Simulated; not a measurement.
Two isomers of C3H9NSi: A = `C=CCN[SiH3]`, B = `C=C([SiH3])NC`.

Gas-phase electronic energies from the program, PBE0-D4/def2-TZVP geometries. CCSD(T)/CBS adds triple-zeta CCSD(T) − MP2 to the extrapolated MP2 energy (def2 sets, frozen cores). DFT in def2-TZVPP. B3LYP here is the variant with VWN-RPA as its local correlation; programs differ in this. One conformer a species, not always the lowest.

(1) Which isomer does CCSD(T)/CBS put lower? Give the gap. (Estimate.)

(2) Give E(B) − E(A) in kcal/mol with B3LYP, r2SCAN-D4, MP2/def2-TZVPP, PBE0-D4, CCSD(T)/def2-TZVPP, PBE-D4, HF/def2-TZVPP. (An estimate is asked.)

Largest T1 diagnostic: 0.012.

Results:

(1) The calculation gave: A, by 14.5 kcal/mol.

(2) The calculation gave: B3LYP 13.2, r2SCAN-D4 11.2, MP2/def2-TZVPP 14.2, PBE0-D4 11.1, CCSD(T)/def2-TZVPP 14.3, PBE-D4 9.4, HF/def2-TZVPP 17.9. None reverses the order clearly.

The D4 term adds −0.9 kcal/mol with B3LYP and −0.4 kcal/mol with PBE0; it sums over pairs of atoms, weighted by their polarisabilities, and B3LYP, whose exchange is more repulsive, gets the larger term. From PBE to PBE0 (25 % exact exchange), in def2-TZVPP and without D4, E(B) − E(A) moves by +1.6 kcal/mol.

Wall-clock times of runs on species here (14 atoms): PBE-D4/def2-TZVPP single point (2 runs), 3.1 to 3.4 s each; CCSD(T)/def2-TZVPP single point (2 runs), 4.8 to 5.4 min each. They ran on 4 threads of Arm Neoverse V1 (where recorded). Some hosts were shared, and the program was a development build.
